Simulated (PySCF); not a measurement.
# Relativistic effects on the NMR shieldings of Au(pzH)Me ([CH3][Au]<-[n]1ccc[nH]1, C$_{4}$H$_{7}$AuN$_{2}$)

Geometry:
| atom | x (Å) | y (Å) | z (Å) |
| --- | --- | --- | --- |
| Au1 | 0.029 | 0.063 | -1.597 |
| N2 | 0.056 | 0.084 | 0.536 |
| C3 | 0.540 | 0.960 | 1.410 |
| C4 | 0.302 | 0.521 | 2.725 |
| C5 | -0.362 | -0.684 | 2.578 |
| N6 | -0.484 | -0.898 | 1.254 |
| H7 | 1.034 | 1.863 | 1.057 |
| H8 | 0.576 | 1.013 | 3.653 |
| H9 | -0.749 | -1.392 | 3.308 |
| H10 | -0.915 | -1.678 | 0.774 |
| C11 | -0.007 | 0.029 | -3.618 |
| H12 | -1.043 | 0.036 | -3.997 |
| H13 | 0.493 | -0.872 | -4.010 |
| H14 | 0.510 | 0.912 | -4.029 |

Method: GIAO shieldings at PBE0/pcSseg-1 (x2c-TZVPall-2c with s functions decontracted on Au), isolated molecule, Gaussian nuclear model, PBE0-D3(BJ)/def2-SVP geometry; PySCF integrals, density fitting.

Equivalent atoms are averaged.

Isotropic shieldings, SFX2C-1e:
| atoms | σ (ppm) |
| --- | --- |
| Au1 | 6928 |
| N2 | -19.3 |
| N6 | 45.0 |
| C3 | 40.6 |
| C4 | 73.0 |
| C5 | 53.7 |
| C11 | 194.9 |
| H7 | 23.51 |
| H8 | 24.67 |
| H9 | 23.84 |
| H10 | 21.83 |
| H12/H13/H14 | 31.23 |

(1) Give the shieldings of the two-component calculation and the changes.

(2) How much does spin–orbit coupling lower the total energy, and what happens to the HOMO–LUMO gap?

## Answers

(1) 
```tsv
atoms	place against the nearest atom past Zn	spin change	σ, full (ppm)
Au1	itself	+4459	11387
N2	bonded	-27.3	-46.6
N6	2 bonds away	+0.6	45.6
C3	2 bonds away	+1.0	41.6
C4	3 bonds away	-0.8	72.3
C5	3 bonds away	+0.1	53.8
C11	bonded	+9.4	204.4
H7	3 bonds away	-0.11	23.40
H8	4 bonds away	-0.11	24.56
H9	4 bonds away	-0.20	23.64
H10	3 bonds away	-0.12	21.72
H12/H13/H14	2 bonds away	-0.61	30.61
```

Spin change: spin–orbit X2C less spin-free X2C; at a heavy nucleus it also holds the spin-dependent field terms, which shield all compounds of the element alike (a few ppm at F already). Among H and C the largest spin change is at C11 (bonded): shielded by 9.4 ppm, so its chemical shift falls against a spin-free estimate.

(2) With screened-nuclear spin–orbit coupling the energy falls by 512.4 eV, nearly all of it in the cores of the heavy atoms; the gap goes from 5.58 to 5.51 eV.

Timing: of two timed runs behind this (inputs of 14 atoms), the shorter took 2 min of wall time and the longer 8.7 min, on one thread of Arm Neoverse V1. The hosts were shared with other jobs, which can slow a run.
